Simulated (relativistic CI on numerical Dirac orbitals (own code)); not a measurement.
Radial parameters of No⁵²⁺

Method of calculation: Dirac-Coulomb-Breit CI, separate exchange-only KLI orbitals for each configuration, a model potential for QED, unscaled Slater integrals (own radial code, finite nucleus).

Slater integrals F^k, G^k are unscaled and averaged over j, outside the closed core [Ar] 3d10; ζ comes from projecting the Hamiltonian with its Breit term on Σ l·s of the shell.

- 4s2 4p6 4d10 4f4: F^2(4f,4f) = 411470, F^4(4f,4f) = 270180, F^6(4f,4f) = 198250, ζ(4f) = 60355 cm⁻¹; <r>(4f) = 0.2592, <r^2>(4f) = 0.0762 (bohr units).
- 4s2 4p6 4d10 4f3 5s: F^2(4f,4f) = 413860, F^4(4f,4f) = 271840, F^6(4f,4f) = 199490, ζ(4f) = 61174, G^3(4f,5s) = 54145 cm⁻¹; <r>(4f) = 0.2579, <r^2>(4f) = 0.07543, <r>(5s) = 0.4583, <r^2>(5s) = 0.2349 (bohr units).
- 4s2 4p5 4d10 4f5: ζ(4p) = 2.5634e+06, F^2(4f,4f) = 410910, F^4(4f,4f) = 269790, F^6(4f,4f) = 197950, F^2(4p,4f) = 366540, G^2(4p,4f) = 286800, G^4(4p,4f) = 211280, ζ(4f) = 59842 cm⁻¹; <r>(4p) = 0.2759, <r^2>(4p) = 0.0867, <r>(4f) = 0.2595, <r^2>(4f) = 0.07638 (bohr units).

Averages of the first 10 configurations, taken without configuration mixing, which lowers the lowest level and can move excited configurations by several eV; other configurations of the list can lie among them:

```csv
Configuration,Parity,States,Average energy above the lowest level (eV)
4s2 4p6 4d10 4f4,even,1001,71.2
4s2 4p6 4d10 4f3 5s,odd,728,611.0
4s2 4p5 4d10 4f5,even,12012,1017.8
4s2 4p6 4d10 4f2 5s2,even,91,1168.9
4s 4p6 4d10 4f5,odd,4004,1540.3
4s2 4p6 4d10 4f2 5s 5p,odd,1092,1384.4
4s2 4p6 4d10 4f3 5d,odd,3640,1057.0
4s2 4p6 4d9 4f3 5s2,odd,3640,1579.2
4s2 4p6 4d10 4f2 5p2,even,1365,1609.1
4s2 4p6 4d10 4f3 6s,odd,728,1473.4
```

Cost: the run behind this took 3 s on one thread (processor not recorded).
